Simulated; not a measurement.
Results of a calculation; reference values are marked as such.
All-electron atom: the astatine ion At4+ in [Hg] 6p1 (the NIST ground configuration).

Code: a radial shooting solver on a logarithmic mesh with Libxc functionals. Model: non-relativistic Kohn-Sham, TPSS, spin-polarised, spherical densities, point nucleus; open shells are filled with parallel spins first (spin-orbit coupling, left out, can overturn this in heavy ions); meta-GGA in the generalised Kohn-Sham scheme; relativity is left out, which matters for an element this heavy.

Energy parts (hartree):
total: -21266.8711
kinetic: 21262.2515
electron-nucleus: -50435.6397
Hartree: 8288.8874
exchange-correlation: -382.3704

Orbitals (lengths in bohr, moments of r in powers of bohr; <r^-3> diverges for s and p1/2):
\begin{tabular}{lrrr}
orbital & occ. & eigenvalue (hartree) & <r^-3> \\ \hline
1s up & 1 & -3132.753 & - \\
1s down & 1 & -3132.752 & - \\
2s up & 1 & -533.8538 & - \\
2s down & 1 & -533.8535 & - \\
2p up & 3 & -514.7697 & 21940 \\
2p down & 3 & -514.7691 & 21940 \\
3s up & 1 & -130.7282 & - \\
3s down & 1 & -130.7278 & - \\
3p up & 3 & -121.5919 & 4870 \\
3p down & 3 & -121.5913 & 4870 \\
3d up & 5 & -104.5956 & 876.8 \\
3d down & 5 & -104.5950 & 876.8 \\
4s up & 1 & -31.47267 & - \\
4s down & 1 & -31.47190 & - \\
4p up & 3 & -27.39023 & 1197 \\
4p down & 3 & -27.38932 & 1197 \\
4d up & 5 & -19.84961 & 194.3 \\
4d down & 5 & -19.84854 & 194.3 \\
4f up & 7 & -9.57167 & 46.43 \\
4f down & 7 & -9.57038 & 46.44 \\
5s up & 1 & -6.99857 & - \\
5s down & 1 & -6.99531 & - \\
5p up & 3 & -5.55916 & 242.0 \\
5p down & 3 & -5.55567 & 242.1 \\
5d up & 5 & -3.14809 & 29.63 \\
5d down & 5 & -3.14158 & 29.77 \\
6s up & 1 & -1.90820 & - \\
6s down & 1 & -1.86427 & - \\
6p up & 1 & -1.53072 & 38.76 \\
6p down & 0 & -1.48672 & 38.76 \\
\end{tabular}

The highest occupied level is 6p up at -41.653 eV. The spin density at the nucleus is -0.7419 e/bohr^3 (1s -0.0318, 2s 0.0207, 3s 0.0327, 4s 0.0302, 5s 0.0799, 6s -0.8735). The electron density at the nucleus is 4.421e+05 e/bohr^3. The density falls to 0.001 e/bohr^3 at r = 3.61 bohr. Spin moment in Bohr magnetons: 1. Virial ratio -V/T = 2.00022. For comparison, the ionisation energy in NIST's Atomic Spectra Database is 50.390 eV (semi-empirical). In exact Kohn-Sham theory the highest level is minus the ionisation energy, but local and semilocal functionals leave it too shallow, through self-interaction and a potential that decays too fast; potentials with the right tail come closer.

Cost: the calculation behind this took 0.26 s of wall time on one thread (processor not recorded).
